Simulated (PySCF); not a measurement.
# Shieldings and the share of exact exchange

Molecule: SMILES [GeH2]([F])[SH], FGeH3S.

Bonds (- single, = double, # triple, : aromatic): F1-Ge2 1.743 Å, Ge2-S3 2.221 Å. Ge2 carries H4, H5; S3 carries H6.

GIAO shieldings (ppm, equivalent atoms averaged) in PySCF on the PBE0-D3(BJ)/def2-SVP geometry, basis pcSseg-2, gas phase, non-relativistic:

| functional | exact exchange (%) | σ(F1) | σ(Ge2) |
| --- | --- | --- | --- |
| BLYP | 0 | 360.8 | 1184.8 |
| BP86 | 0 | 364.9 | 1195.0 |
| PBE | 0 | 364.5 | 1206.8 |
| B3LYP | 20 | 381.0 | 1246.3 |
| PBE0 | 25 | 388.2 | 1284.5 |
| BHandHLYP | 50 | 403.6 | 1339.3 |
| HF | 100 | 429.5 | 1491.9 |

**Question.** Fit each shielding as a line in the percentage of exact exchange.

**Answer.** σ(F1) = 365.9 + 0.67 x (rms 3.6 ppm); σ(Ge2) = 1196.1 + 2.95 x (rms 8.9 ppm). The functionals also differ in their semilocal parts, which the line can't hold; Hartree–Fock has no correlation at all.

**Question.** What does the line predict for mPW1PW91 (25 %), and what does the run give?

**Answer.** σ(F1): 382.6 predicted, 388.0 computed; σ(Ge2): 1269.8 predicted, 1279.0 computed ppm.

Timing: 7 timed runs behind this (inputs of 6 atoms) needed 6.7 to 14 s of wall time each (median 11 s), on one thread of Arm Neoverse V2. For example: HF/pcSseg-2 NMR shielding, 6.7 s; PBE/pcSseg-2 NMR shielding, 14 s. The times give a sense of scale, and aren't a controlled comparison. The hosts were shared, so the times are rough.
